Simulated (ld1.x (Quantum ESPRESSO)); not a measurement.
Debugging a pseudopotential input (W, ld1.x (Quantum ESPRESSO) 7.5)

Command:

```bash
ld1.x < W.in > W.out
```

Input:

```
&input
   title='W', zed=74., rel=1, dft='REVPBE', iswitch=3,
   config='[Xe] 4f14 5d4 6s2 6p0',
   nld=3, rlderiv=3.15, eminld=-2.0, emaxld=5.0, deld=0.02
 /
 &inputp
   pseudotype=3, lpaw=.true., tm=.true., lloc=-1, rcloc=2.05,
   nlcc=.true., new_core_ps=.true., rcore=1.15,
   which_augfun='PSQ', rmatch_augfun_nc=.true.,
   file_pseudopw='W.UPF', file_wfcaegen='ae.wfc', file_wfcncgen='nc.wfc', file_beta='beta', file_chi='chi', file_wfcusgen='us.wfc'
 /
6
6S  1  0   2.00   0.00  2.15  2.90  0.0
6S  1  0   0.00   4.15  2.15  2.90  0.0
6P  2  2   0.00   0.00  2.25  2.80  0.0
6P  2  1   0.00   4.15  2.25  2.80  0.0
5D  3  2   4.00   0.00  1.50  1.70  0.0
5D  3  2   0.00   1.70  1.50  1.70  0.0
 &test
   configts(1)='5d4 6s2 6p0'
 /
```

Output:

```
Program LD1 v.7.5

 %%%%%%%%%%%%%%%%%%%%%%%%%%%%%%%%%%%%%%%%%%%%%%%%%%%%%%%%%%%%%%%%%%%%%%%%%%%%%%
     Error in routine read_psconfig (3):
     ps-label wrong?
 %%%%%%%%%%%%%%%%%%%%%%%%%%%%%%%%%%%%%%%%%%%%%%%%%%%%%%%%%%%%%%%%%%%%%%%%%%%%%%

     stopping ...
```

This input was made by a single change from one that runs to its end. What was changed?

The change: angular momentum of 6P typed wrongly. The program refuses the input: "read_psconfig: ps-label wrong?".
